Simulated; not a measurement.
Reactions of C3H5ClOSi (`C#C[SiH](Cl)OC`).

Computed with an electronic-structure code on PBE0-D4/def2-TZVP structures; ΔE is electronic, products minus reactants. CCSD(T)/CBS is the MP2 limit (def2-TZVPP, def2-QZVPP) plus CCSD(T) − MP2 in def2-TZVPP, frozen cores. This one scheme is used for every species. One conformer a species, not always the lowest.

(1) Order these by ΔE at CCSD(T)/CBS, lowest first. (An estimate is asked.)
A. `C#C[SiH](Cl)OC` + H₂O → `CO[SiH](O)Cl` + `C#C`
B. `C#C[SiH](Cl)OC` + `F[SiH2]C[SiH3]` → `C#C[SiH]([SiH3])Cl` + `COC[SiH2]F`
C. `C#C[SiH](Cl)OC` + `CC(O)O` → `C#COC(C)O` + `CO[SiH2]Cl`
D. `C#C[SiH](Cl)OC` + `SS` → `C#CSS` + `CO[SiH2]Cl`
E. `C#C[SiH](Cl)OC` + `CB(Cl)O[SiH3]` → `C#C[SiH](C)OC` + `[SiH3]OB(Cl)Cl`
F. `C#C[SiH](Cl)OC` + SiH₄ → `CO[SiH]([SiH3])Cl` + `C#C`

Largest T1 diagnostic: 0.014, for `C#CSS`.

## Answers

(1) A (-69.7 kJ/mol), E (+35.7 kJ/mol), F (+47.7 kJ/mol), D (+78.3 kJ/mol), C (+139.0 kJ/mol), B (+224.0 kJ/mol).

Wall times of runs on species here: PBE0-D4/def2-TZVP vibrational analysis (13 runs), 0.8 s to 6.3 min each. They ran on 2 to 4 threads of various Arm Neoverse processors (where recorded), plus one NVIDIA H100 GPU for one of the runs. Some shared hosts and GPUs; development build.
